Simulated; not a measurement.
The numbers below are computed, except where a source is named.
Eu3+, 60 electrons, occupied as [Xe] 4f5 5d1 (not the ground configuration).

Level of theory: Dirac Kohn-Sham, revPBE, spin-unpolarised, spherical densities, point nucleus; open shells are shared between the two j in proportion to 2j + 1 (a radial shooting solver on a logarithmic mesh with Libxc functionals).

Energy parts (hartree):
total: -10850.5256
kinetic: 11800.5895
electron-nucleus: -26543.5259
Hartree: 4134.4865
exchange-correlation: -242.0758

Orbitals (lengths in bohr, moments of r in powers of bohr):
| orbital | occ. | eigenvalue (hartree) | <r^2> | small-component weight |
|---|---|---|---|---|
| 1s1/2 | 2 | -1777.279 | 0.0006791 | 5.50e-02 |
| 2s1/2 | 2 | -292.9431 | 0.01062 | 1.21e-02 |
| 2p1/2 | 2 | -277.9411 | 0.007726 | 1.22e-02 |
| 2p3/2 | 4 | -254.1313 | 0.008965 | 1.13e-02 |
| 3s1/2 | 2 | -65.67903 | 0.07106 | 3.82e-03 |
| 3p1/2 | 2 | -59.20971 | 0.06633 | 3.76e-03 |
| 3p3/2 | 4 | -54.35712 | 0.07346 | 3.52e-03 |
| 3d3/2 | 4 | -43.17854 | 0.05889 | 3.39e-03 |
| 3d5/2 | 6 | -42.12343 | 0.06088 | 3.33e-03 |
| 4s1/2 | 2 | -14.23055 | 0.3593 | 1.21e-03 |
| 4p1/2 | 2 | -11.72733 | 0.3784 | 1.14e-03 |
| 4p3/2 | 4 | -10.64581 | 0.4166 | 1.06e-03 |
| 4d3/2 | 4 | -6.52237 | 0.4771 | 8.98e-04 |
| 4d5/2 | 6 | -6.32627 | 0.4920 | 8.76e-04 |
| 5s1/2 | 2 | -2.81744 | 1.977 | 2.76e-04 |
| 5p1/2 | 2 | -2.10217 | 2.422 | 2.27e-04 |
| 5p3/2 | 4 | -1.93742 | 2.686 | 2.06e-04 |
| 4f5/2 | 2.14286 | -1.48534 | 0.8624 | 5.40e-04 |
| 4f7/2 | 2.85714 | -1.45842 | 0.8809 | 5.32e-04 |
| 5d3/2 | 0.4 | -0.97782 | 4.951 | 1.14e-04 |
| 5d5/2 | 0.6 | -0.96030 | 5.112 | 1.11e-04 |

The highest occupied level is 5d5/2 at -26.131 eV. Summed over all electrons, <r^2> = 38.20 bohr^2, which gives a Langevin (diamagnetic) susceptibility term of -30.3 x 10^-6 cm^3/mol.

Time and hardware: the run behind this needed 0.17 s of wall time on one thread (processor not recorded).
